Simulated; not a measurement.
`[NH2][Sn][SH]` + CH₃SH → `C[S][Sn][SH]` + NH₃  (ligand exchange at the Sn–N bond)

Computed with an electronic-structure code on PBE0-D4/def2-TZVP structures; ΔE is electronic, products minus reactants. CCSD(T)/CBS is the MP2 limit (def2-TZVPP, def2-QZVPP) plus CCSD(T) − MP2 in def2-TZVPP, frozen cores. This one scheme is used for every species. Functionals use def2-TZVPP. B3LYP here is the variant with VWN-RPA as its local correlation; programs differ in this. Elements past krypton have def2 core potentials. For Sn outer-core shells are correlated without core-valence functions, which leaves a few kJ/mol of doubt a bond. Each species was taken in one conformer, which may not be the lowest.

`[NH2][Sn][SH]`:

Cartesian coordinates in Å:
```
N 0.060 1.342 0.116
Sn -1.201 -0.183 -0.239
S 0.578 -1.845 -0.035
H 1.049 1.256 0.294
H -0.238 2.305 0.135
H -0.248 -2.876 -0.271
```

CH₃SH:

Z-matrix (Å, degrees):
```
C
S 1 1.806
H 1 1.089 2 111.5
H 1 1.089 2 111.5 3 -123.8
H 1 1.090 2 106.2 3 118.1
H 2 1.342 1 97.1 3 61.9
```

`C[S][Sn][SH]`:

Z-matrix (Å, degrees):
```
C
S 1 1.812
H 1 1.090 2 111.0
H 1 1.090 2 107.1 3 119.0
H 1 1.090 2 111.0 3 -121.9
Sn 2 2.415 1 107.7 3 60.9
S 6 2.438 2 95.5 1 0.0
H 7 1.344 6 92.6 2 -180.0
```

NH₃:

Z-matrix (Å, degrees):
```
N
H 1 1.013
H 1 1.013 2 107.1
H 1 1.013 2 107.1 3 -114.5
```

| level | ΔE (kcal/mol) | difference from CCSD(T)/CBS |
| --- | --- | --- |
| PBE-D4 | -16.6 | -1.4 |
| r2SCAN-D4 | -15.6 | -0.4 |
| PBE0-D4 | -16.4 | -1.2 |
| ωB97X-V | -13.1 | 2.1 |
| ωB97M-V | -13.9 | 1.3 |
| r2SCAN | -15.3 | -0.1 |
| B3LYP | -13.5 | 1.7 |
| HF/def2-TZVPP | -11.8 | 3.4 |
| MP2/CBS(def2) | -16.4 | -1.2 |
| CCSD/CBS(def2) | -14.3 | 0.9 |
| CCSD(T)/CBS | -15.2 | 0 |

Largest T1 diagnostic among the species: 0.016.

The D4 term adds −2.3 kcal/mol with B3LYP and −1.3 kcal/mol with PBE0; it sums over pairs of atoms, weighted by their polarisabilities, and B3LYP, whose exchange is more repulsive, gets the larger term. In def2-TZVPP, CCSD(T) changes the Hartree–Fock value by −2.3 kcal/mol (the triples alone add −0.9 kcal/mol) and MP2 changes it by −3.5 kcal/mol.

CCSD(T)/CBS has its own doubt, a few kJ/mol and more with outer-core shells, so smaller differences from it don't rank the levels.

Wall-clock times of runs on species here (4 to 8 atoms): B97M-V/def2-TZVPP single point (3 runs), 0.9 to 6.5 s each on 2 to 4 threads; PBE-D4/def2-TZVPP single point (4 runs), 0.4 to 3.2 s each on 2 to 4 threads; CCSD(T)/def2-TZVPP single point (4 runs), 1.4 to 34 s each on 2 to 4 threads, plus one NVIDIA H100 GPU for one of the runs; wB97M-V/def2-TZVPP single point (4 runs), 1.1 to 15 s each on 2 to 4 threads; PBE0-D4/def2-TZVP relaxation (4 runs), 2.4 to 34 s each on 2 to 4 threads, plus one NVIDIA H100 GPU for one of the runs; MP2/def2-QZVPP single point, 14 s on 2 threads. They ran on AMD EPYC 7R13 or Intel Xeon 6975P-C (where recorded). Some hosts and some GPUs were shared with other jobs. The program was a development build.
